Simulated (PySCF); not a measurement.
**Correlation energy of Rn⁺ (radon, charge +1)**

[Xe] 4f14 5d10 6s2 6p5, 2P determinant. Calculation: PySCF 2.14, in cc-pVTZ-PP with ECP60MDF (5s4p3d1f, 39 functions); scalar relativity through the core potential. Frozen: 5s2 5p6 5d10; 7 electrons correlated.

MP2 pair energies summed by pair of shells (mhartree):

```csv
pair,energy,share (%)
6p-6p,-62.80,63.2
6s-6p,-31.48,31.7
6s-6s,-5.14,5.2
```

Total MP2 correlation energy: -99.42 mhartree.

Same-spin part -22.62 and opposite-spin part -76.81 mhartree; SCS-MP2 scales them by 1/3 and 6/5 to -99.71 mhartree.

```
  level  correlation energy (mhartree)
   CCSD                        -115.12
    (T)                          -2.74
CCSD(T)                        -117.86
```

Diagnostics: T1 = 0.0051, D1 = 0.0147, largest double amplitude 0.039.

Q: Is a single reference adequate?

A: Yes, within this model without spin-orbit coupling: T1 lies below 0.03 and no double amplitude reaches 0.07.

Of two timed runs behind this, the shorter took 0.01 s of wall time and the longer 0.36 s, on one thread of Arm Neoverse V2. The hosts were shared with other jobs. Work shared with other runs, such as the integrals, isn't counted.
